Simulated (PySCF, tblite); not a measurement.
Isomers of C4H7N3S. All values are computed: GFN2-xTB (tblite) harmonic vibrations without scaling, gas phase. This tight-binding method is rough: wavenumbers can miss measured ones by several per cent, in bad cases by 10 to 20. One conformer each.

Electronic energies: PBE0/pcSseg-1 single points on the GFN2-xTB geometries (PySCF, gas phase).

```tsv
SMILES	electronic energy, lowest = 0 (kcal/mol)
CSc1cn(C)nn1	10.5
CSc1n[nH]nc1C	0.3
CSc1cnnn1C	11.3
CSc1nncn1C	0.0
CN(C)c1cnns1	20.0
```

Question: How do GFN2-xTB zero-point energies change the relative energies?

Answer: 
| SMILES | ZPE (kcal/mol) | of it from modes above 1550 cm⁻¹ | electronic (kcal/mol) | with ZPE, lowest = 0 (kcal/mol) | lowest mode (cm⁻¹) | rings |
| --- | --- | --- | --- | --- | --- | --- |
| CSc1nncn1C | 70.6 | 30.6 | 0.0 | 0.0 | 10i | 1 |
| CSc1n[nH]nc1C | 70.7 | 31.0 | 0.3 | 0.4 | 44 | 1 |
| CSc1cn(C)nn1 | 70.5 | 30.6 | 10.5 | 10.5 | 56 | 1 |
| CSc1cnnn1C | 70.7 | 30.6 | 11.3 | 11.4 | 47 | 1 |
| CN(C)c1cnns1 | 70.7 | 30.1 | 20.0 | 20.1 | 63 | 1 |

The zero-point energies span 0.2 kcal/mol, from `CSc1cn(C)nn1` to `CSc1n[nH]nc1C`. Slightly imaginary modes are left out of the zero-point energy: `CSc1nncn1C` 10.0i cm⁻¹. The order is unchanged.

Question: And how do the electronic energies of GFN2-xTB itself compare?

Answer: `CSc1nncn1C` 0.0; `CSc1n[nH]nc1C` 12.8; `CSc1cn(C)nn1` 14.2; `CSc1cnnn1C` 14.2; `CN(C)c1cnns1` 12.2 kcal/mol, lowest = 0. Against the energies above, taken from the same isomer `CSc1nncn1C`, the largest difference is 12.5 kcal/mol.

Question: What do entropy and thermal enthalpy add at 298.15 K and 1 bar (rigid rotor, harmonic oscillator, one conformer each)?

Answer: 
| SMILES | point group | symmetry number | S (cal/(mol K)) | H − H(0) (kcal/mol) | ZPE + H − H(0) − TS (kcal/mol) |
| --- | --- | --- | --- | --- | --- |
| CSc1n[nH]nc1C | Cs | 1 | 94.5 | 6.20 | 48.7 |
| CSc1cnnn1C | Cs | 1 | 92.4 | 6.02 | 49.2 |
| CN(C)c1cnns1 | C1 | 1 | 91.4 | 5.95 | 49.4 |

Not tabulated: `CSc1nncn1C` (lowest mode only 10i cm⁻¹); `CSc1cn(C)nn1` (point group not settled).

Wall-clock times with 15 atoms in the input, where recorded: PBE0/pcSseg-1 NMR shielding in PySCF (5 runs), 28 to 75 s each. They ran on one thread of Arm Neoverse V1 (where recorded). Each time covers all that its run computed. Some hosts were shared, so the times are rough.
